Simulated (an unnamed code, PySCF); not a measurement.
Molecule: CH₃Cl₂Si, net charge -1, singlet state. It need not be the lowest isomer of its formula. Whether it binds its extra electron was not tested at this geometry. 
Coordinates optimised at B3LYP-D3(BJ)/def2-TZVP (unnamed code):
SMILES: [CH2-][SiH](Cl)Cl
```xyz
7

Si    -0.4207    -0.0590     0.5334
C     -2.1339    -0.2231     0.3694
Cl     0.6688    -1.5568    -0.5312
Cl     0.7397     1.6939    -0.1810
H      0.1077    -0.0868     1.9189
H     -2.7542     0.2904     1.1015
H     -2.6050    -0.3704    -0.5973
```
Charge -1, spin multiplicity 1.

Total electronic energies in hartree. Correlated levels leave the core frozen unless marked. No spin-orbit coupling. No relativistic terms. CBS marks a two-point X^-3 extrapolation of the correlation energy; Hartree-Fock from the larger set. The bracket is a focal-point correction in the basis named.

```
level                                                                             program  energy (Eh)
-------------------------------------------------------------------------  --------------  -----------
HF/aug-cc-pV(D+d)Z                                                                unnamed  -1247.66671
HF/cc-pVTZ                                                                        unnamed  -1247.70449
HF/cc-pwCVTZ                                                                      unnamed  -1247.71115
HF/def2-TZVPD                                                                       PySCF  -1247.69165
BLYP-D3(BJ)/def2-TZVPD                                                    unnamed + dftd3  -1249.96000
PBE0-D3(BJ)/def2-TZVPD                                                    unnamed + dftd3  -1249.50908
BHLYP-D3(BJ)/def2-TZVPD                                                   unnamed + dftd3  -1249.95856
BHLYP-D4/def2-TZVPD                                                       unnamed + dftd4  -1249.95840
TPSSh/def2-TZVPD                                                                    PySCF  -1250.02833
r2SCANh/def2-TZVPD                                                                unnamed  -1249.86096
r2SCAN0-D4/def2-TZVPD                                                     unnamed + dftd4  -1249.85466
HSE06/def2-TZVPD                                                                  unnamed  -1249.47841
CAM-B3LYP-D3(BJ)/def2-TZVPD                                               unnamed + dftd3  -1249.99411
LC-wPBE/def2-TZVPD                                                                unnamed  -1249.60711
B2GP-PLYP-D4/def2-TZVPD                                                   unnamed + dftd4  -1249.41759
B2PLYP/def2-TZVPD                                                                 unnamed  -1249.55623
MP2/cc-pVTZ                                                                       unnamed  -1248.38979
MP2/cc-pV(Q+d)Z                                                                   unnamed  -1248.47543
SCS-MP2/cc-pV(D+d)Z                                                               unnamed  -1248.15802
SCS-MP2/cc-pV(T+d)Z                                                               unnamed  -1248.39022
SCS-MP2/cc-pVTZ                                                                   unnamed  -1248.38336
CCSD(T)/aug-cc-pV(T+d)Z                                                           unnamed  -1248.50346
RI-MP2/CBS(aug-cc-pV(T+d)Z,aug-cc-pV(Q+d)Z)+[CCSD(T)-MP2]/aug-cc-pV(T+d)Z         unnamed   -1248.6066
```

Totals of different functionals don't rank their quality; only differences between species are comparable.
